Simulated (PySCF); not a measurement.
Compound: fac-MoCl3(NCMe)3, C6H9Cl3MoN3 (quartet state).
Bonds: Mo1–Cl2, Mo1–N3, Mo1–Cl9, Mo1–N10, Mo1–Cl16, Mo1–N17, N3–C4, C4–C5, N10–C11, C11–C12, N17–C18, C18–C19. Hydrogens: H6, H7, H8 on C5; H13, H14, H15 on C12; H20, H21, H22 on C19.

Method: PBE0-D3(BJ)/def2-SVP geometry optimisation, gas phase, def2 core potentials past Kr (PySCF); unrestricted, density fitting, grid level 1; the optimiser is geomeTRIC in internal coordinates, started from a GFN2-xTB structure with every atom displaced at random (about 0.03 Å).

Step 0: E = -50220.7656 eV
```
atom  x, y, z in Å  |  force x, y, z in eV/Å
Mo1     0.8862    0.7317    0.8270   -0.182   5.001   1.247
Cl2     0.7609    0.7230    3.1641    0.020  -0.163   0.624
N3      0.7880    0.8427   -1.1699    1.570   0.445  -3.597
C4      1.1046    1.0148   -2.2942   -2.018  -0.723   2.265
C5      1.2004    1.1875   -3.7197    2.052   2.062   1.919
H6      2.2235    0.9604   -3.9556    0.909  -0.240  -0.607
H7      1.0653    2.2494   -3.9361   -0.184   0.265  -0.198
H8      0.5689    0.6010   -4.2779   -1.986  -1.761  -1.385
Cl9     3.1751    0.7403    0.7998    1.124  -0.157  -0.194
N10    -1.1409    0.8545    0.8900   -3.827   0.332   0.416
C11    -2.2961    1.0200    1.0552    4.477  -0.419  -0.623
C12    -3.6528    1.2454    1.2641   -3.571   0.755  -0.704
H13    -4.0173    2.2933    0.9318    0.807  -1.362   0.481
H14    -3.9523    1.1060    2.3208    0.215   0.054  -0.144
H15    -4.2697    0.5098    0.6491    0.614   0.664   0.616
Cl16    0.7921    3.2073    0.7934   -0.062  -0.446  -0.156
N17     0.8441   -1.1175    0.8309    0.206  -5.050   0.360
C18     0.9611   -2.2744    1.0083   -0.029  -0.177  -0.533
C19     1.1787   -3.7218    1.1912   -2.524   1.218  -0.082
H20     0.8282   -3.9495    2.2169    0.401  -0.317  -0.232
H21     2.1876   -3.9415    1.0020    1.982  -0.421   0.127
H22     0.6002   -4.3273    0.4517    0.006   0.442   0.401
```

Q: Estimate the geometry and energy of step 1. (The exact step hangs on the optimiser's Hessian estimate; all steps are aligned on step 0, rigid shifts and turns removed.)

A: E = -50221.8749 eV, largest force 2.486 eV/Å
```
atom  x, y, z in Å  |  force x, y, z in eV/Å
Mo1     0.8756    0.7725    0.8415   -0.246   2.131   0.685
Cl2     0.7430    0.7244    3.2109    0.052  -0.119   0.046
N3      0.8132    0.8855   -1.2340    0.851  -0.015  -0.982
C4      1.1103    1.0486   -2.3447   -0.981  -0.252   0.308
C5      1.2654    1.2420   -3.7705    0.735   0.459   0.378
H6      2.3023    1.0051   -4.0490    0.001  -0.081  -0.108
H7      1.1065    2.3064   -3.9988   -0.107  -0.010  -0.069
H8      0.5771    0.6208   -4.3414   -0.251  -0.203  -0.101
Cl9     3.2174    0.7293    0.7560    0.269  -0.100  -0.122
N10    -1.2170    0.8972    0.9148   -0.761  -0.139   0.036
C11    -2.3501    1.0642    1.0785    0.796  -0.020  -0.091
C12    -3.7430    1.2968    1.2938   -1.168   0.093  -0.199
H13    -4.0510    2.3111    0.9671    0.289  -0.187   0.131
H14    -4.0204    1.1730    2.3529    0.179   0.035  -0.010
H15    -4.3555    0.5825    0.7073    0.222   0.083   0.124
Cl16    0.6995    3.2127    0.7305    0.078  -0.483  -0.038
N17     0.8765   -1.2310    0.8714    0.167  -2.461   0.306
C18     0.9985   -2.3816    1.0427   -0.049   1.042  -0.388
C19     1.2124   -3.8061    1.2300   -0.480   0.338  -0.255
H20     0.8838   -4.0795    2.2439    0.211  -0.143  -0.009
H21     2.2654   -4.0395    1.0485    0.250  -0.049   0.245
H22     0.6261   -4.3796    0.4916   -0.058   0.082   0.113
```

The energy changes by -1.1093 eV. The first-order estimate −F·Δx gives -1.8032 eV and the mean of the old and new forces, exact on a quadratic surface, -1.1477 eV. The step makes an angle of 72° with the force vector and moves no atom by more than 0.144 Å.

What follows is the cost of the whole optimisation. The run took 1.8 h wall on AMD EPYC, one thread, shared host with 64 logical CPUs at a one-minute load of 59, and the process peaked at 2.0 GiB of memory.
